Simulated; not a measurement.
All-electron atom: Lr42+ in [Kr] 4d10 4f14 5s1. Method: non-relativistic Kohn-Sham, TPSS, spin-polarised, spherical densities, point nucleus; open shells are filled with parallel spins first (spin-orbit coupling, left out, can overturn this in heavy ions); meta-GGA in the generalised Kohn-Sham scheme; relativity is left out, which matters for an element this heavy; computed with a radial shooting solver on a logarithmic mesh with Libxc functionals.

Normalised radial functions P(r) = r R(r), r in bohr:

```
   r/bohr * 4d up (the largest magnitude, 2.09, reaches the edge; | marks zero)
0.0006317                             *
0.0007237                             *
0.0008225                             *
0.0009349                             *
 0.001063                             *
 0.001208                             *
 0.001373                             *
 0.001572                             *
 0.001787                             *
 0.002031                             *
 0.002309                             *
 0.002624                             *
 0.002982                             *
 0.003417                             *
 0.003883                             *
 0.004413                             *
 0.005016                             *
 0.005701                             *
 0.006479                             *
 0.007423                             *
 0.008437                             *
 0.009589                             *
   0.0109                             *
  0.01239                             |*
  0.01419                             |*
  0.01613                             |*
  0.01833                             | *
  0.02083                             | *
  0.02368                             |  *
  0.02691                             |   *
  0.03083                             |    *
  0.03505                             |      *
  0.03983                             |        *
  0.04527                             |         *
  0.05145                             |           *
  0.05848                             |             *
    0.067                             |               *
  0.07614                             |                *
  0.08654                             |               *
  0.09836                             |              *
   0.1118                             |          *
   0.1281                             |     *
   0.1456                             *
   0.1654                      *      |
    0.188              *              |
   0.2137        *                    |
   0.2429    *                        |
   0.2783  *                          |
   0.3163   *                         |
   0.3595      *                      |
   0.4086           *                 |
   0.4643                *            |
   0.5278                     *       |
   0.6046                         *   |
   0.6872                           * |
    0.781                            *|
   0.8877                             *
    1.009                             *
    1.147                             *
    1.314                             *
    1.493                             *
    1.697                             *
```

4d up: eigenvalue -2523.0 eV, 1 radial node at r = 0.145 bohr, <r> = 0.298 bohr, 90 % of the charge inside 0.435 bohr.

Timing: the calculation behind this took 0.19 s on one thread (processor not recorded).
